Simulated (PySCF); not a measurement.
Al2(mu-F)2(F)4 (Al2F6), SMILES [F][Al]([F])[F].[F][Al]([F])[F] (of the two monomers; the molecule is their bridged dimer), neutral, multiplicity 1. Atoms are numbered in the order given.

```xyz
8

Al     0.0000     0.0000     1.3896
Al     0.0000     0.0000    -1.3896
F     -1.1726     0.0000     0.0000
F      0.0000    -1.4555     2.1580
F      0.0000     1.4555     2.1580
F      1.1726     0.0000     0.0000
F      0.0000    -1.4555    -2.1580
F      0.0000     1.4555    -2.1580
```
Charge 0, spin multiplicity 1.

Coordinates come from a B3LYP-D3(BJ)/def2-SVP optimisation. The isomer is the one that the SMILES or the coordinates give; other isomers of the formula were not compared.

Computed with ωB97X/def2-TZVP run with PySCF.

Atomic charges (e):

| atom | IAO | Löwdin | Mulliken |
|---|---|---|---|
| Al1 | 1.63 | -0.22 | 0.90 |
| Al2 | 1.63 | -0.22 | 0.90 |
| F3 | -0.50 | 0.21 | -0.26 |
| F4 | -0.56 | 0.00 | -0.32 |
| F5 | -0.56 | 0.00 | -0.32 |
| F6 | -0.50 | 0.21 | -0.26 |
| F7 | -0.56 | 0.00 | -0.32 |
| F8 | -0.56 | 0.00 | -0.32 |
